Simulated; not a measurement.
Geometry optimisation, UKS LDA/def2-SVP.

Input file:

```yaml
crystal:
  periodic: [false, false, false]
  atoms:
    - { symbol: B, position_ang: [0.0, 0.0, 0.0] }
    - { symbol: F, position_ang: [0.0, 0.0, 1.57] }
    - { symbol: "N", position_ang: [1.3423, 0.0, -0.775] }
    - { symbol: H, position_ang: [1.8089, -0.9179, -1.0268] }
    - { symbol: H, position_ang: [1.7937, 0.9179, -1.0532] }
    - { symbol: "N", position_ang: [-1.3423, 0.0, -0.775] }
    - { symbol: H, position_ang: [-2.0112, -0.8164, -0.6764] }
    - { symbol: H, position_ang: [-1.5914, 0.8164, -1.4036] }
    - { symbol: Cl, position_ang: [0.0, 0.0, 3.37] }
magnetization:
  spin_polarized: true
  initial_magnetization: 1
basis:
  gaussian: { orbitals: def2-SVP }
hamiltonian:
  xc: lda
relax:
  f_tol: 0.15
  max_steps: 25
  restrain:
    - { distance: [1, 8], at: 2.7, k: 30.0 }
    - { distance: [0, 1], at: 1.32, k: 30.0 }
```

Run as:

```bash
$ dft run input.yaml --threads 4 --pin off --max-ram 5120MiB --backend cpu --events-out ev --progress --plain --runs-dir out
```

**Question.** Where does it end, and by what steps?

**Answer.** The run ended unconverged. The restraints hold the end off the free minimum; the threshold counts their pulls, which the force column leaves out. Restrained pairs: F2–Cl9 (1.80 → 2.73 Å), B1–F2 (1.57 → 1.32 Å). After 24 steps the energy has fallen by 4.756 eV (the restraints' own energy left out); Cl9 moved furthest, 2.09 Å. The start is strongly strained (largest force component 9 eV/Å), so its close contacts needn't be bonds.

| step | energy less start (eV) | largest force component (eV/Å) | accepted |
| --- | --- | --- | --- |
| 0 | 0.0000 | 9.361 | yes |
| 1 | -2.1475 | 3.603 | yes |
| 2 | -2.6920 | 2.310 | yes |
| 3 | -3.0812 | 0.935 | yes |
| 4 | -3.3810 | 0.916 | yes |
| 5 | -3.5714 | 1.047 | yes |
| 6 | -3.6799 | 0.949 | yes |
| 7 | -3.7313 | 0.713 | yes |
| 8 | -3.8077 | 0.647 | yes |
| 9 | -3.8729 | 1.068 | yes |
| 10 | -3.9315 | 1.161 | yes |
| 11 | -4.0074 | 0.984 | yes |
| 12 | -4.0848 | 0.825 | yes |
| 13 | -4.1579 | 0.535 | yes |
| 14 | -4.2215 | 0.422 | yes |
| 15 | -4.2883 | 0.476 | yes |
| 16 | -4.3588 | 0.445 | yes |
| 17 | -4.4188 | 0.648 | yes |
| 18 | -4.4430 | 0.545 | yes |
| 19 | -4.4971 | 0.299 | yes |
| 20 | -4.5487 | 0.380 | yes |
| 21 | -4.6112 | 0.495 | yes |
| 22 | -4.6520 | 0.607 | yes |
| 23 | -4.6921 | 0.605 | yes |
| 24 | -4.7558 | 0.507 | yes |

```xyz
9
Properties=species:S:1:pos:R:3
B 0.365 -0.215 0.040
F 0.837 -0.569 1.224
N 1.240 0.244 -0.951
H 0.984 0.417 -1.925
H 2.245 0.295 -0.754
N -1.058 -0.356 -0.167
H -1.622 -0.827 0.572
H -1.607 0.216 -0.830
Cl -1.384 0.796 2.021
```

Time of the run: 25 s on 4 threads of Arm Neoverse V2, on a shared host, peak memory 0.2 GiB.
